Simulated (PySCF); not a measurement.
Ga2(mu-NMe2)2(H)4 (C4H16Ga2N2), SMILES C[N](C)[GaH2].C[N](C)[GaH2] (of the two monomers; the molecule is their bridged dimer), neutral, multiplicity 1.

Coordinates come from a r2SCAN-D4/def2-SVP optimisation. The isomer is the one that the SMILES or the coordinates give; other isomers of the formula were not compared.

Calculation: IEF-PCM-ωB97X/def2-SVP run with PySCF 2.14.0.

The values are the electrostatic part of the solvation free energy, E(continuum) − E(gas) at the gas-phase geometry, in a cavity of scaled van der Waals radii (PySCF's table); cavitation and dispersion terms are not included. A continuum can't describe solvent molecules that bind to the metal. In vacuum the orbital gap is 11.55 eV. The dipole moment in vacuum is 0.58 D.

Computed values in water (ε = 78.36), methanol (ε = 32.61), acetonitrile (ε = 35.69):
| solvent | ε | ΔG(elec) (kcal/mol) | dipole (D) | gap (eV) |
|---|---|---|---|---|
| water | 78.36 | -4.1 | 0.85 | 11.60 |
| methanol | 32.61 | -3.9 | 0.84 | 11.60 |
| acetonitrile | 35.69 | -4.0 | 0.84 | 11.60 |
